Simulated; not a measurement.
Reactions of C₃H₇ClSi (`[SiH3]CC=CCl`).

Computed with an electronic-structure code on PBE0-D4/def2-TZVP structures; ΔE is electronic, products minus reactants. CCSD(T)/CBS is the MP2 limit (def2-TZVPP, def2-QZVPP) plus CCSD(T) − MP2 in def2-TZVPP, frozen cores. This one scheme is used for every species. Double bonds are as drawn, so ΔE can hold a change between cis and trans. Functionals use def2-TZVPP. For Ga outer-core shells are correlated without core-valence functions, which leaves a few kJ/mol of doubt a bond. Scalar relativity is left out up to krypton. One conformer a species, not always the lowest.

```csv
reaction,CCSD(T)/CBS(def2) (kJ/mol)
`[SiH3]C/C=C/Cl` + `C=CS` → `C=CSC[SiH3]` + `C=CCl`,12
`[SiH3]C/C=C/Cl` + `FCCl` → `FC(Cl)C[SiH3]` + `C=CCl`,-10
`[SiH3]C/C=C/Cl` + `[OH][GaH][SH]` → `[SiH3][GaH][SH]` + `OC/C=C/Cl`,123
`[SiH3]C/C=C/Cl` + CH₄ → `C/C=C\C[SiH3]` + HCl,?
```

**Question.** Fill in the missing values. (An estimate is asked.)

**Answer.** The calculation gave: `[SiH3]C/C=C/Cl` + CH₄ → `C/C=C\C[SiH3]` + HCl: -16.8 kJ/mol.

Largest T1 diagnostic: 0.014, for `[OH][GaH][SH]`.

Wall times of runs on species here (2 to 15 atoms): PBE0-D4/def2-TZVPP single point (12 runs), 0.2 to 4 s each; CCSD(T)/def2-TZVPP single point (12 runs), 0.25 s to 6.8 min each. They ran on 2 to 4 threads of various AMD EPYC, Arm Neoverse and Intel Xeon processors (where recorded). Some hosts were shared, and the program was a development build.
